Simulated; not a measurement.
Program: an electronic-structure code.

The input (input.yaml):

```yaml
crystal:
  periodic: [false, false, false]
  atoms:
    - { symbol: Si, position_ang: [-0.191125, 0.159211, 0.03485] }
    - { symbol: O, position_ang: [-0.245736, 0.054044, 1.660971] }
    - { symbol: H, position_ang: [-0.787745, 0.701692, 2.128884] }
    - { symbol: F, position_ang: [1.265379, 0.507985, -0.509057] }
    - { symbol: F, position_ang: [-1.182244, 1.323239, -0.45234] }
    - { symbol: F, position_ang: [-0.683836, -1.202177, -0.644723] }
    - { symbol: S, position_ang: [1.737971, -2.682546, 1.188313] }
    - { symbol: H, position_ang: [0.629607, -3.161091, 0.580297] }
    - { symbol: H, position_ang: [1.005631, -2.056455, 2.137207] }
basis:
  gaussian: { orbitals: def2-SVP }
hamiltonian:
  xc: b3lyp
  dispersion: d4
neb:
  order_check: false
  images: 9
  f_tol: 0.05
  max_iterations: 8
  final_atoms:
    - { symbol: Si, position_ang: [0.47013279, -0.40233791, -0.41879875] }
    - { symbol: O, position_ang: [-0.42726323, -0.99896028, 2.40698183] }
    - { symbol: H, position_ang: [-1.30325641, -0.91186432, 2.00308059] }
    - { symbol: F, position_ang: [0.83802602, 0.05880654, -1.90999285] }
    - { symbol: F, position_ang: [0.80819056, 0.84189694, 0.55177491] }
    - { symbol: F, position_ang: [-1.1361962, -0.5452674, -0.35546178] }
    - { symbol: S, position_ang: [1.51214539, -2.15984776, 0.03216319] }
    - { symbol: H, position_ang: [0.93009362, -2.15439902, 1.26331819] }
  initial_path: idpp
```

Launched with:

```bash
$ dft run input.yaml --threads 2 --pin off --max-ram 3072MiB --backend cpu --events-out ev --progress --plain --runs-dir out
```

Problem. What happens when this is run?

Solution. The input was rejected before any iteration.

```
Error: invalid value for `neb.final_atoms`: lists 8 atoms but crystal.atoms has 9 — the final endpoint must contain the same atoms in the same order
```

Time and hardware: the B3LYP-D4/def2-SVP path search behind this (9 atoms in its input) lasted 0.02 s of wall time on 2 threads of Arm Neoverse V1. The host was shared, so the time is rough. The program was a development build.
